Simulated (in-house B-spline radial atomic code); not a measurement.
Fm LXXXIX (Fm88+): [Ne] 3s2

Computed with an all-electron radial atomic-structure program (B-spline basis): Dirac-Hartree-Fock, average of configuration, Fermi nucleus of rms radius 5.88517 fm.

Effective charges: Z_r = [3n² - l(l+1)]/(2<r>) from the radius, Z_e = n√(-2ε) from the energy, and Slater's rules. Values are occupation-weighted means over j. An effective charge above Z reflects the relativistic contraction of the inner shells.

```csv
shell,electrons,ε (eV),<r> (bohr),Z_r,Z_e,Slater
1s,2,-152500,0.01199,125.07,105.87,99.70
2s,2,-36737,0.04884,122.84,103.93,95.85
2p,6,-31907,0.04634,107.89,96.85,95.85
3s,2,-14877,0.1208,111.79,99.20,90.85
```

The least bound orbital is 3s1/2 at -14880 eV, and it is also the most diffuse (<r> = 0.1208 bohr).

Spin-orbit splittings of the orbital energies (j = l + 1/2 above j = l - 1/2 when positive): 2p 6012 eV.

For the 1s electron the small component carries 15.5 % of the norm, the zero-frequency Breit interaction raises the level by 646.5 eV, self-energy by 497 eV, and vacuum polarisation lowers it by 141.3 eV.

The density falls to 0.001 bohr⁻³ at 0.3713 bohr; Σ<r²> = 0.055878 bohr² gives, by the non-relativistic formula and without the paramagnetism of open shells, a Langevin diamagnetic susceptibility of -0.04426×10⁻⁶ cm³/mol.

Run time: a run of the calculation behind this took 0.6 s of wall time on one thread (processor not recorded).
